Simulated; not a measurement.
Consider the redistribution: `[AlH2][BH]C[SeH]` + `[OH][InH2]` → `[SeH][InH2]` + `OC[BH][AlH2]`.

Computed with an electronic-structure code on PBE0-D4/def2-TZVP structures; ΔE is electronic, products minus reactants. CBS: MP2 limit from def2 TZ/QZ plus the TZ coupled-cluster correction, frozen cores. def2 core potentials past Kr. For In, Se outer-core shells are correlated without core-valence functions, which leaves a few kJ/mol of doubt a bond. Scalar relativity is left out up to krypton. Each species was taken in one conformer, which may not be the lowest. Close contacts that the SMILES don't draw, and that count in the energies: Se···Al 2.75 Å in `[AlH2][BH]C[SeH]`.

```csv
level,ΔE (kJ/mol)
CCSD(T)/def2-TZVPP,-1.1
HF/def2-QZVPP,-45.6
```

(1) What does CCSD(T)/CBS give? (Best estimate.)

Largest T1 diagnostic among the species: 0.017.

## Answers

(1) The program gave: +0.2 kJ/mol. The listed levels differ from it by -1.3, -45.8 kJ/mol.

The D4 term adds +9.3 kJ/mol with B3LYP and +4.7 kJ/mol with PBE0; it sums over pairs of atoms, weighted by their polarisabilities, and B3LYP, whose exchange is more repulsive, gets the larger term. From PBE to PBE0 (25 % exact exchange), in def2-TZVPP and without D4, ΔE moves by −7.7 kJ/mol.

B3LYP here is the variant with VWN-RPA as its local correlation; programs differ in this.

CCSD(T)/CBS has its own doubt, a few kJ/mol and more with outer-core shells, so smaller differences from it don't rank the levels.

Wall times of runs on species here (5 to 10 atoms): PBE0-D4/def2-TZVPP single point (4 runs), 0.96 to 3.3 s each on 2 to 4 threads; PBE0-D4/def2-TZVP vibrational analysis (3 runs), 24 s to 2.5 min each on 2 threads. They ran on AMD EPYC 7R13 or Arm Neoverse V2 (where recorded). Some hosts were shared, so the times are rough. The program was a development build.
